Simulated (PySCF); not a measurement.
## Static response to an electric field

Compound: C4H12Si3.
Structure used (GFN2-xTB), in Å, numbered top down from 1:
```
atom  x, y, z in Å
C1     4.3521    0.3595   -1.0023
C2     3.3370    0.2938   -0.3612
Si3    1.7638    0.1668    0.6113
C4     0.5800   -0.9801   -0.3352
Si5   -1.0334   -1.4158    0.5649
C6    -1.9897    0.1617    1.0186
Si7   -2.4332    1.3059   -0.4279
H8     5.2423    0.4217   -1.5610
H9     2.0980   -0.3922    1.9290
H10    1.2077    1.5201    0.7462
H11    0.3378   -0.5206   -1.2940
H12    1.1040   -1.9068   -0.5708
H13   -1.8679   -2.2707   -0.2938
H14   -0.7229   -2.1654    1.7941
H15   -2.9093   -0.1320    1.5253
H16   -1.4129    0.7285    1.7502
H17   -1.2184    1.8413   -1.0484
H18   -3.2015    0.5650   -1.4319
H19   -3.2434    2.4284    0.0591
```

Level: B3LYP/def2-SVPD (PySCF), static field, nuclei fixed, core orbitals frozen in the response. The polarisability tensor in these axes (au):

```
x   152.94   0.37 -10.38
y     0.37 116.54  -4.74
z   -10.38  -4.74 111.67
```

Question: What are the eigenvalues, a third of the trace, and Δα (Δα² = ½Σ(αi − αj)² over the three pairs)?

Answer: Principal values 107.04, 118.65 and 155.46 au; mean 127.05 au = 18.83 Å³ = 20.95 × 10⁻⁴⁰ C²·m²/J; Δα = 43.78 au (34 % of the mean).

Question: What is the dipole moment, and where does it point?

Answer: (-0.06, -0.19, -0.05) D, 0.21 D in size, pointing from the negative to the positive side. Measured along this direction, the outermost atoms are H10 at the negative end and H13 at the positive end.

Question: Rayleigh depolarisation ratio (linearly polarised light, static tensor)?

Answer: ρ = 3Δα²/(45ᾱ² + 4Δα²) = 5750.0/(726351 + 7666.6) = 0.00783.

Question: What would n − 1 = 2πNα be for an ideal gas of these molecules at 298.15 K and 1 atm, electronic part alone?

Answer: N = p/kT = 2.4615 × 10¹⁹ cm⁻³, so n − 1 = 2π × N × 18.83 × 10⁻²⁴ cm³ = 2912 × 10⁻⁶ at long wavelengths.

Question: Find the Langevin capture rate constant for O2+ (31.990 u) meeting this molecule (144.025 u), k = 2.342 × 10⁻⁹ cm³/s × √(α in Å³ / reduced mass in u).

Answer: The reduced mass is 26.18 u, so k = 1.99 × 10⁻⁹ cm³/s.

One conformer (not necessarily the lowest) at the GFN2-xTB geometry, without solvent, vibrations or thermal averaging.

Time and hardware: the TDDFT B3LYP/def2-SVPD run behind this (19 atoms in its input) needed 76 s (wall time) on one thread of Arm Neoverse V1, with a peak memory of 1.1 GiB. The host was shared, so the time is rough.
